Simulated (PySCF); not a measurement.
All of these have the formula C2H11FSSi3. Level of theory: TDDFT CAM-B3LYP/def2-SVPD, vertical, gas phase, core orbitals frozen in the response (PySCF). Geometries: GFN2-xTB; one conformer of each isolated species. Triplets are in the Tamm–Dancoff approximation.

A. `[Si@@H](S[SiH2]C)(CF)[SiH3]`
B. `C[SiH2]SC[Si@@H](F)[SiH3]`
C. `C[SiH2]CS[Si@@H](F)[SiH3]`

Lowest singlet levels (six at most, fewer where fewer were computed) with oscillator strengths:

1. 5.41 eV (f 0.007); 5.93 eV (f 0.015); 6.28 eV (f 0.012); 6.55 eV (f 0.065); 6.98 eV (f 0.037); 6.99 eV (f 0.018); T1 4.97 eV
2. 5.44 eV (f 0.005); 5.86 eV (f 0.004); 6.28 eV (f 0.008); 6.62 eV (f 0.011); 6.97 eV (f 0.007); 7.06 eV (f 0.008); T1 5.19 eV
3. 5.70 eV (f 0.025); 6.02 eV (f 0.002); 6.22 eV (f 0.002); 6.87 eV (f 0.015); 7.05 eV (f 0.017); 7.14 eV (f 0.024); T1 5.27 eV

Question: Match each spectrum to its molecule.

Answer: 1 = C, 2 = B, 3 = A.
- A: S1 at 5.70 eV, HOMO→LUMO (91%); Löwdin shares by element: HOMO sulfur 64%, silicon 25%; LUMO silicon 40% or more, sulfur 19%, carbon 8% or more (atoms not listed hold the other 33%); HOMO -8.43 and LUMO 0.49 eV.
- B: S1 at 5.44 eV, HOMO→LUMO (56%), HOMO→LUMO+1 (28%); Löwdin shares by element: HOMO sulfur 70%, carbon 10% or more, silicon 9% or more; LUMO silicon 48% or more, sulfur 9%, hydrogen 8% or more (atoms not listed hold the other 35%); HOMO -8.25 and LUMO 0.31 eV.
- C: S1 at 5.41 eV, HOMO→LUMO (77%), HOMO→LUMO+1 (10%); Löwdin shares by element: HOMO sulfur 70%, carbon 10% or more, silicon 8% or more; LUMO silicon 50% or more, sulfur 16%, fluorine 6% (atoms not listed hold the other 28%); HOMO -8.41 and LUMO 0.27 eV.
B and C have S1 within 0.03 eV of each other; their strongest listed levels stand at 6.62 eV (f 0.011) and 6.55 eV (f 0.065).

Cost: 3 timed runs behind this (TDDFT CAM-B3LYP/def2-SVPD; inputs of 18 atoms) took 2.1 to 2.4 min of wall time each, on one thread of Arm Neoverse N1. The hosts were shared with other jobs.
